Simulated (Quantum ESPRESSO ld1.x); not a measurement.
Ra, configuration [Rn] 5f0.5 7s1.5 (fractional occupations, a model configuration). Method: Dirac Kohn-Sham, LDA (Slater exchange, Perdew-Zunger correlation), spin-unpolarised, spherical densities, point nucleus; open shells fill j = l - 1/2 first; computed with ld1.x of Quantum ESPRESSO 7.5.

Unscreened Slater integrals over Kohn-Sham orbitals (hartree). Large and small components are both included. Empty in this configuration: 5f7/2.

integral,value
"F0(5f5/2,5f5/2)",0.034810
"F2(5f5/2,5f5/2)",0.021031
"F4(5f5/2,5f5/2)",0.014648
"F0(5f5/2,7s1/2)",0.042049
"G3(5f5/2,7s1/2)",0.00027785
"F0(5f5/2,6p3/2)",0.042220
"F2(5f5/2,6p3/2)",0.00079486
"G2(5f5/2,6p3/2)",0.00018466
"G4(5f5/2,6p3/2)",0.00012265
"F0(5f5/2,6p1/2)",0.042243
"G2(5f5/2,6p1/2)",0.00017921
"F0(5f5/2,5f7/2)",0.034795
"F2(5f5/2,5f7/2)",0.021044
"F4(5f5/2,5f7/2)",0.014660
"G2(5f5/2,5f7/2)",0.021043
"G4(5f5/2,5f7/2)",0.014660
"G6(5f5/2,5f7/2)",0.011093
"F0(7s1/2,7s1/2)",0.20224
"F0(7s1/2,6p3/2)",0.24653
"G1(7s1/2,6p3/2)",0.029780
"F0(7s1/2,6p1/2)",0.25034
"G1(7s1/2,6p1/2)",0.018228
"F0(7s1/2,5f7/2)",0.041912
"G3(7s1/2,5f7/2)",0.00024383
"F0(6p3/2,6p3/2)",0.41488
"F2(6p3/2,6p3/2)",0.22545
"F0(6p3/2,6p1/2)",0.43959
"G2(6p3/2,6p1/2)",0.22809
"F0(6p3/2,5f7/2)",0.042033
"F2(6p3/2,5f7/2)",0.00072648
"G2(6p3/2,5f7/2)",0.00013368
"G4(6p3/2,5f7/2)",8.8305e-05
"F0(6p1/2,6p1/2)",0.47118
"F0(6p1/2,5f7/2)",0.042049
"G4(6p1/2,5f7/2)",8.3887e-05
"F0(5f7/2,5f7/2)",0.034781
"F2(5f7/2,5f7/2)",0.021056
"F4(5f7/2,5f7/2)",0.014672
"F6(5f7/2,5f7/2)",0.011104

Cost: the run behind this took 0.97 s of wall time on one thread (processor not recorded).
